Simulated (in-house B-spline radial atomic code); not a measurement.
**U VII (U6+): [Xe] 4f14 5d10 6s2 6p6**

Computed with a radial B-spline atomic code at the basis-set limit: Dirac-Kohn-Sham PW91, spherical fractional occupations, Fermi nucleus of rms radius 5.8571 fm.

Effective charges: Z_r = [3n² - l(l+1)]/(2<r>) from the radius, Z_e = n√(-2ε) from the energy, and Slater's rules. Values are occupation-weighted means over j. An effective charge above Z reflects the relativistic contraction of the inner shells.

```tsv
shell	electrons	ε (eV)	<r> (bohr)	Z_r	Z_e	Slater
1s	2	-115730	0.01366	109.80	92.23	91.70
2s	2	-21678	0.05655	106.09	79.83	87.85
2p	6	-18378	0.05258	95.09	73.50	87.85
3s	2	-5529.9	0.1472	91.69	60.48	80.75
3p	6	-4596.5	0.1505	83.05	55.14	80.75
3d	10	-3639.1	0.1383	75.91	49.06	70.85
4s	2	-1465.5	0.3201	74.98	41.51	64.25
4p	6	-1155.5	0.3426	67.13	36.86	64.25
4d	10	-801.5	0.3581	58.64	30.70	52.85
4f	14	-447.39	0.3549	50.72	22.94	41.45
5s	2	-383.7	0.6663	56.28	26.55	34.35
5p	6	-285.9	0.7435	49.09	22.92	34.35
5d	10	-171.97	0.8712	39.60	17.78	20.85
6s	2	-114.13	1.396	38.67	17.38	14.25
6p	6	-86.853	1.623	32.66	15.16	14.25
```

The least bound orbital is 6p3/2 at -83.01 eV, and it is also the most diffuse (<r> = 1.677 bohr).

Spin-orbit splittings of the orbital energies (j = l + 1/2 above j = l - 1/2 when positive): 2p 3827 eV, 3p 881.8 eV, 3d 178.9 eV, 4p 230 eV, 4d 42.32 eV, 4f 11.04 eV, 5p 54.96 eV, 5d 8.339 eV, 6p 11.54 eV.

For the 1s electron the small component carries 12.7 % of the norm, the zero-frequency Breit interaction raises the level by 511.3 eV, self-energy by 350.4 eV, and vacuum polarisation lowers it by 87.3 eV.

Timing: the calculation behind this needed 1.2 s (wall time) on one thread (processor not recorded).
